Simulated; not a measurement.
Reaction (cleavage of the B–Al bond): `[BH2][Al]([CH3])[CH2]C` + `[OH][AlH][CH2]S` → `B[O][AlH][CH2]S` + `C[CH2][AlH][CH3]`

Gas-phase electronic energies from the program, PBE0-D4/def2-TZVP geometries. CCSD(T)/CBS adds triple-zeta CCSD(T) − MP2 to the extrapolated MP2 energy (def2 sets, frozen cores). DFT in def2-TZVPP. One conformer a species, not always the lowest.

CCSD(T)/CBS gives -1.77 eV.

Question: Another level gave -1.71 eV. Which?
A. HF/def2-TZVPP
B. SCS-MP2/def2-TZVPP
C. r2SCAN/def2-TZVPP
D. PBE/def2-TZVPP

Answer: D. PBE -1.71, r2SCAN -1.81, SCS-MP2/def2-TZVPP -1.86, HF/def2-TZVPP -1.96 eV.

Largest T1 diagnostic among the species: 0.013.

In def2-TZVPP, CCSD(T) changes the Hartree–Fock value by +0.17 eV (the triples alone add +0.01 eV) and MP2 changes it by +0.11 eV. From PBE to PBE0 (25 % exact exchange), in def2-TZVPP and without D4, ΔE moves by −0.03 eV.

CCSD(T)/CBS has its own doubt, a few kJ/mol and more with outer-core shells, so smaller differences from it don't rank the levels.

Wall-clock times of runs on species here (9 to 15 atoms): PBE0-D4/def2-TZVPP single point (4 runs), 2 to 4.1 s each; PBE0-D4/def2-TZVP vibrational analysis (2 runs), 2 to 2.5 min each. They ran on 2 to 4 threads of various Arm Neoverse and Intel Xeon processors. The hosts were shared with other jobs. The program was a development build.
